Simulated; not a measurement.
Reactions of `F[SiH2]N([SiH3])[SiH3]`.

Calculated with an electronic-structure code (gas phase, PBE0-D4/def2-TZVP geometries, no zero-point term in ΔE). CBS: MP2 limit from def2 TZ/QZ plus the TZ coupled-cluster correction, frozen cores. This one scheme is used for every species, atoms too. DFT in def2-TZVPP. B3LYP here is the variant with VWN-RPA as its local correlation; programs differ in this. Open shells (•) are unrestricted, without spin–orbit coupling. Spin–orbit coupling would lower the free atoms: a little for F, Si. One conformer a species, not always the lowest.

```tsv
reaction	B3LYP-D4 (kcal/mol)	B2PLYP (kcal/mol)	MP2/CBS(def2) (kcal/mol)	CCSD(T)/CBS(def2) (kcal/mol)
`F[SiH2]N([SiH3])[SiH3]` → F• + 8 H• + N• + 3 Si•	1027.0	1014.3	1036.7	1031.7
`F[SiH2]N([SiH3])[SiH3]` + `[OH][Al]([OH])[O][SiH3]` → `[OH][Al]([O][SiH3])[O][SiH3]` + `F[SiH2]N[SiH3]`	-13.6	-14.7	-12.3	-12.7
`F[SiH2]N([SiH3])[SiH3]` + `O[SiH](O)F` → `O[SiH](F)O[SiH2]F` + `[SiH3]N[SiH3]`	-12.1	-12.9	-10.8	-11.2
`F[SiH2]N([SiH3])[SiH3]` + `NN[SiH3]` → `NN([SiH3])[SiH3]` + `F[SiH2]N[SiH3]`	-0.4	-1.0	-0.2	-0.3
`F[SiH2]N([SiH3])[SiH3]` + `NB(N)O` → `NB(N)O[SiH3]` + `F[SiH2]N[SiH3]`	-10.8	-11.6	-9.6	-9.9
`F[SiH2]N([SiH3])[SiH3]` + `C#CNC` → `C#CN(C)[SiH2]F` + `[SiH3]N[SiH3]`	1.9	1.3	1.7	2.1
`F[SiH2]N([SiH3])[SiH3]` → H–F + `[SiH]N([SiH3])[SiH3]`	75.9	77.1	80.3	76.9
`F[SiH2]N([SiH3])[SiH3]` → `F[SiH2]N[SiH3]` + `[SiH2]`	67.8	67.1	74.6	69.3
`F[SiH2]N([SiH3])[SiH3]` → `N[SiH2][SiH](F)[SiH3]`	33.9	35.8	40.2	36.3
`F[SiH2]N([SiH3])[SiH3]` → H₂ + `F[Si]N([SiH3])[SiH3]`	35.4	36.7	39.9	38.0
```

Largest T1 diagnostic: 0.014, for `[SiH]N([SiH3])[SiH3]`.

Wall-clock times of runs on species here (2 to 13 atoms): PBE0-D4/def2-TZVPP single point (19 runs), 0.05 to 8.5 s each on 2 to 8 threads; PBE0-D4/def2-TZVP vibrational analysis (16 runs), 0.15 s to 3.6 min each on 2 to 8 threads, plus one NVIDIA H100 GPU for 2 of the runs. They ran on various AMD EPYC, Arm Neoverse and Intel Xeon processors (where recorded). Some hosts and some GPUs were shared, and the program was a development build.
